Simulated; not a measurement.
Basis-set series for C3H11AlN2 (`C[CH](C)[Al]([NH2])[NH2]`). The species carries charge 0 and has multiplicity 1. The geometry is a stationary point of PBE0-D4/def2-TZVP. It is one conformer, not always the lowest.

| functional | basis | functions | energy (Eh) | HOMO (eV) | LUMO (eV) |
| --- | --- | --- | --- | --- | --- |
| PBE0-D4 | def2-SVP | 143 | -472.32456 | -6.47 | 0.73 |
| PBE0-D4 | def2-TZVPP | 351 | -472.67807 | -6.77 | 0.29 |
| ωB97M-V | def2-SVP | 143 | -472.56185 | -8.85 | 2.27 |
| ωB97M-V | def2-TZVPP | 351 | -472.92840 | -9.17 | 1.69 |

Give the rows for def2-QZVPP. (Best estimate.)

The calculation gave: 
```csv
functional,basis,functions,energy (Eh),HOMO (eV),LUMO (eV)
PBE0-D4,def2-QZVPP,685,-472.70043,-6.84,-0.01
ωB97M-V,def2-QZVPP,685,-472.95005,-9.24,1.14
```

Positive LUMOs are unbound and depend on the basis.

Computed with an electronic-structure code.

Wall times of runs on this molecule (17 atoms): PBE0-D4/def2-SVP single point, 2.5 s; PBE0-D4/def2-TZVP relaxation, 2.1 min. They ran on 4 threads of Arm Neoverse V1. The hosts were shared, so the times are rough. The program was a development build.
